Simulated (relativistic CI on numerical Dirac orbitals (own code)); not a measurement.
**Line list: Forbidden lines, Ts109+**

Computed by Dirac-Coulomb-Breit CI, KLI orbitals optimised for each configuration, QED by a radiative potential, unscaled Slater integrals (own radial code, finite nucleus).

Configurations in the expansion (outside the closed core 1s2): 2s2 2p4, 2s 2p5, 2p6, 2s2 2p3 3s, 2s2 2p3 3p, 2s2 2p3 3d, 2p5 3s, 2s 2p4 3s, 2s2 2p3 4s, 2p5 3p, 2s2 2p2 3s2, 2s2 2p3 4p, 2p5 3d, 2s 2p4 3p, 2s2 2p3 4d, 2s2 2p3 4f, 2s2 2p2 3s 3p, 2s 2p4 3d, 2s2 2p3 5s, 2s2 2p2 3s 3d, 2s2 2p3 5p, 2s2 2p2 3p2, 2s2 2p3 5d, 2s2 2p3 5f, 2s2 2p3 5g, 2s2 2p2 3p 3d, 2s2 2p2 3d2, 2s 2p3 3s2, 2s 2p4 4s, 2s 2p3 3s 3p, 2s 2p4 4p, 2s 2p4 4d, 2s 2p4 4f, 2s 2p3 3s 3d, 2s 2p3 3p2, 2s 2p3 3p 3d. Levels of other configurations are missing.

```
λ vac (nm)                  Lower                   Upper  Type   A (s⁻¹)        gf  Branching (%)
   0.03137       2s2 2p4 3P_2 [1]    2s 2p4 3d 5D_2 [134]    E2  6.36e+13  4.69e-03            5.5
   0.03138       2s2 2p4 3P_2 [1]    2s 2p4 3d 5D_3 [132]    E2  1.28e+14  1.32e-02            6.7
   0.03138       2s2 2p4 3P_2 [1]    2s 2p4 3d 3F_4 [131]    E2  2.23e+14  2.96e-02           23.2
   0.03194       2s2 2p4 3P_2 [1]   2s2 2p3 3p 1D_2 [114]    E2  1.21e+13  9.29e-04            3.7
   0.03200       2s2 2p4 1S_0 [2]   2s2 2p3 3p 3D_2 [115]    E2  1.85e+13  1.42e-03            6.1
   0.03202       2s2 2p4 3P_2 [1]   2s2 2p3 3p 3D_3 [111]    E2  8.59e+12  9.25e-04            3.0
   0.03202       2s2 2p4 3P_2 [1]   2s2 2p3 3p 3F_4 [110]    E2  2.09e+13  2.90e-03            7.1
   0.03203       2s2 2p4 3P_2 [1]   2s2 2p3 3p 5P_3 [107]    E2  1.24e+13  1.34e-03            4.0
   0.03319       2s2 2p4 3P_2 [1]    2s2 2p3 5f 3F_3 [97]    E2  5.72e+13  6.61e-03            5.1
   0.03319       2s2 2p4 3P_2 [1]    2s2 2p3 5f 3F_4 [95]    E2  9.53e+13  1.42e-02            8.3
   0.03330       2s2 2p4 1S_0 [2]   2s2 2p3 5f 1D_2 [102]    E2  5.28e+13  4.39e-03            4.7
   0.03686       2s2 2p4 3P_2 [1]    2s2 2p3 4f 3F_3 [49]    E2  8.18e+13  1.17e-02            3.9
   0.03686       2s2 2p4 3P_2 [1]    2s2 2p3 4f 3F_4 [47]    E2  1.37e+14  2.51e-02            6.3
   0.03700       2s2 2p4 1S_0 [2]    2s2 2p3 4f 1D_2 [50]    E2  7.52e+13  7.71e-03            3.5
   0.05069       2s2 2p4 1D_2 [4]   2s2 2p3 3p 1D_2 [114]    E2  2.08e+13  4.01e-03            6.3
   0.05093       2s2 2p4 3P_2 [1]    2s2 2p3 3p 3D_3 [11]    E2  1.77e+13  4.83e-03            6.4
   0.06141       2s2 2p4 3P_2 [1]     2s2 2p3 3p 3D_2 [9]    E2  2.17e+13  6.14e-03           68.5
   0.06148       2s2 2p4 1D_2 [4]    2s2 2p3 3p 3F_3 [59]    E2  1.84e+13  7.30e-03           63.3
   0.09686  2s2 2p3 3d 3F°_3 [16]   2s2 2p3 5g 3H°_5 [99]    E2  1.80e+13  2.78e-02            2.7
   0.10244  2s2 2p3 3d 3F°_4 [19]  2s2 2p3 5g 3H°_6 [104]    E2  1.93e+13  3.95e-02            3.0
```

Terms are leading LS components. Brackets give the number of a level in order of energy, since labels repeat. The list gives strong lines, with weight on those to low levels, among the lowest 326 of 1883 levels, so that lines to higher ones, which can be the strongest, are missing. Levels whose partners in the same complex of configurations lie outside the list can be far off, and so can their lines. Rates are taken at the computed energies, electric ones in the length gauge.

At this charge energies of transitions that change n are usually good to better than 1 %, and those within a shell (Δn = 0) to a few per cent.

LS names give the leading component of a level, which can be under half, so a name can repeat, a term be missing and a line seem to break the LS rules.

Cost: the run behind this took 5.3 s of wall time on one thread (processor not recorded).
